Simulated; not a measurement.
Question: Neutral radium, [Rn] 7s2. Method: non-relativistic Kohn-Sham, r2SCAN, spin-polarised, spherical densities, point nucleus; meta-GGA in the generalised Kohn-Sham scheme; computed with a radial shooting solver on a logarithmic mesh with Libxc functionals. Every spin shell is full or empty, so the densities are truly spherical. Functionals are evaluated on that one density, not self-consistently. Rank these orbital-free kinetic functionals by their error against the exact value of the orbitals, and give that value: Thomas-Fermi, von Weizsacker, TF + vW/9, TF + vW/5, LC94, APBEK, revAPBEK, Perdew 92, Thakkar, Pearson, LKT, DePristo-Kress, Ernzerhof.

Answer: Exact: 23093.9 hartree. From best to worst, with 100 (|E| - |E exact|)/|E exact| (equal figures are ties): LC94 +0.05, APBEK +0.07, DePristo-Kress -0.18, revAPBEK +0.20, Ernzerhof -0.45, Perdew 92 -0.64, TF + vW/9 -0.65, Thakkar -0.78, Pearson -0.79, TF + vW/5 +2.40, Thomas-Fermi -4.46, LKT +15.38, von Weizsacker -65.71.

Cost: the calculation behind this took 0.43 s of wall time on one thread (processor not recorded).
